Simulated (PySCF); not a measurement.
Match the calculated data to a structure.

All candidates are C5H11ClSi.

* Dipole: 2.36 D [PBE0/def2-SVPD]
* Polarisability: 104.1 au [PBE0/def2-SVPD]
* Triplet: lowest triplet excitation (Tamm–Dancoff): 4.19 eV [TDA PBE0/def2-SVPD]
* UV, strongest line: among the 8 lowest singlet transitions: S2 at 6.42 eV (193 nm, f = 0.211) [TDDFT PBE0/def2-SVPD]
* Rotational structure: rotational constants A, B, C: 2.696, 0.745, 0.626 GHz [GFN2-xTB]
* UV, first state: lowest singlet excitation: 6.28 eV (197 nm, f = 0.171) [TDDFT PBE0/def2-SVPD]

Gas-phase values; electronic properties from PySCF, density fitting. Levels stand in brackets. One conformer (not necessarily the lowest) at the GFN2-xTB geometry, without solvent, vibrations or thermal averaging.

Task: Which candidate is it?
A. `[SiH3][C@@H]1CCC[C@H]1Cl`
B. `CC(C)[SiH2]/C=C/Cl`
C. `[SiH3]C/C=C\CCCl`

Result: C. It is `[SiH3]C/C=C\CCCl`. Numbering: `[SiH3:1][CH2:2]/[CH:3]=[CH:4]\[CH2:5][CH2:6][Cl:7]`. Its formula, C5H11ClSi, gives 1 degree of unsaturation: 0 rings and 1 π bond in the structure found. The optimised geometry has point group C1 and is an asymmetric top.

The others, at the same levels:
- `CC(C)[SiH2]/C=C/Cl` fails: its computed lowest singlet excitation is 6.09 eV (204 nm, f = 0.310) (against 6.28 eV), rotational constant A is 3.084 GHz (against 2.696 GHz) and smallest rotational constant is 0.683 GHz (against 0.626 GHz).
- `[SiH3][C@@H]1CCC[C@H]1Cl` fails: its computed lowest singlet excitation is 7.15 eV (173 nm, f = 0.001) (against 6.28 eV), lowest triplet excitation (Tamm–Dancoff) is 6.61 eV (against 4.19 eV) and strongest line among the 8 lowest singlet transitions is S3 at 7.69 eV (161 nm, f = 0.065) (against S2 at 6.42 eV).

Each candidate is one conformer, not necessarily the lowest. The conformers computed, where there is a choice (atom-mapped SMILES and torsion angles):
- `[SiH3:1][CH2:2]/[CH:3]=[CH:4]\[CH2:5][CH2:6][Cl:7]`: Si1–C2–C3–C4 88°, C3–C4–C5–C6 -116°, C4–C5–C6–Cl7 178°
- `[CH3:1][CH:2]([CH3:3])[SiH2:4]/[CH:5]=[CH:6]/[Cl:7]`: C1–C2–Si4–C5 60°, C2–Si4–C5–C6 101°

The conformers of `[SiH3][C@@H]1CCC[C@H]1Cl` aren't listed.

Run times: 3 timed runs behind this (TDDFT PBE0/def2-SVPD; inputs of 18 atoms) took 88 s to 1.7 min of wall time each, on one thread of Arm Neoverse N1. The hosts were shared with other jobs, which can slow a run.
